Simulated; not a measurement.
Breaking the Se1–H2 bond in FHSe (SMILES F[SeH]) (multiplicity 1 held, fragments rigid). Energies count from the point at 1.478 Å.
Geometry at that point (charge 0, multiplicity 1):
```xyz
3

Se    -0.116    -0.223     0.260
H     -0.900    -0.955    -0.757
F      0.537     0.950    -0.896
```

R- and RO- levels are restricted; in cc, def2 and unpolarised 6-31G sets they are followed outwards from rest. Active spaces are followed from a long bond inwards. Curves can end on different states.

Frozen-core correlation. Filled d and f shells under p-block atoms count as core.

Programs: an electronic-structure code (Gaussian orbitals).

R-PBE/cc-pVTZ gives 452.8 kJ/mol for the energy at R = 4.729 Å.

Problem. Predict the shift from PBE, with its sign, for: R-r2SCAN/cc-pVTZ, R-B3LYP/cc-pVTZ, R-wB97X-V/cc-pVTZ, R-MP2/cc-pVTZ, R-CCSD(T)/cc-pVTZ, SC-NEVPT2 on CASSCF(4,3)/cc-pVTZ, FIC-MRCISD+Q on CASSCF(4,3)/cc-pVTZ.

Solution. R-r2SCAN/cc-pVTZ 40.6; R-B3LYP/cc-pVTZ 52.0; R-wB97X-V/cc-pVTZ 196.7; R-MP2/cc-pVTZ -61.6; R-CCSD(T)/cc-pVTZ -162.8; SC-NEVPT2 on CASSCF(4,3)/cc-pVTZ -138.6; FIC-MRCISD+Q on CASSCF(4,3)/cc-pVTZ -126.3 kJ/mol. 3 of 7 lie above PBE; the widest gap is to R-wB97X-V/cc-pVTZ. At this length restricted CCSD(T) has broken down: its value, below both multireference levels, reflects a failure of the method and is not the bond's true energy.

Doubts at one or more of the structures used: a restricted determinant that unrestricted orbitals would lower (R-PBE/cc-pVTZ, R-r2SCAN/cc-pVTZ, R-B3LYP/cc-pVTZ, R-wB97X-V/cc-pVTZ, R-MP2/cc-pVTZ, R-CCSD(T)/cc-pVTZ); other coupled-cluster roots lie near (R-CCSD(T)/cc-pVTZ); active orbitals that take no part (SC-NEVPT2 on CASSCF(4,3)/cc-pVTZ, FIC-MRCISD+Q on CASSCF(4,3)/cc-pVTZ).

The program is a quantum-chemistry and plane-wave code.
